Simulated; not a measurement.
All-electron atom: Ti4+ in [Ar].

Calculated with a radial shooting solver on a logarithmic mesh with Libxc functionals: scalar-relativistic Kohn-Sham, MS2 meta-GGA, spin-polarised, spherical densities, finite nucleus; meta-GGA in the generalised Kohn-Sham scheme; Fermi nuclear charge, rms radius 3.5921 fm.

Energy parts (hartree):
total: -850.44314
kinetic: 857.73541
electron-nucleus: -1985.86078
Hartree: 318.39528
exchange-correlation: -40.71306

Orbitals (lengths in bohr, moments of r in powers of bohr):
orbital  occ.  eigenvalue (hartree)     <r^2>
1s          2             -181.3843  0.006502
2s          2             -22.00481    0.1236
2p          6             -18.45148    0.1034
3s          2              -4.27031     1.086
3p          6              -3.31226     1.226
3d          0              -1.88011     1.612
4s          0              -1.32207     6.696

The highest occupied level is 3p at -90.131 eV. The density falls to 0.001 e/bohr^3 at r = 2.51 bohr. The electron density at the nucleus is 8546 e/bohr^3 (large components only). For comparison, the ionisation energy in NIST's Atomic Spectra Database is 99.30 eV (measured). In exact Kohn-Sham theory the highest level is minus the ionisation energy, but local and semilocal functionals leave it too shallow, through self-interaction and a potential that decays too fast; potentials with the right tail come closer.

The run behind this took 0.13 s of wall time on one thread of Arm Neoverse N1. The host was shared with other jobs.
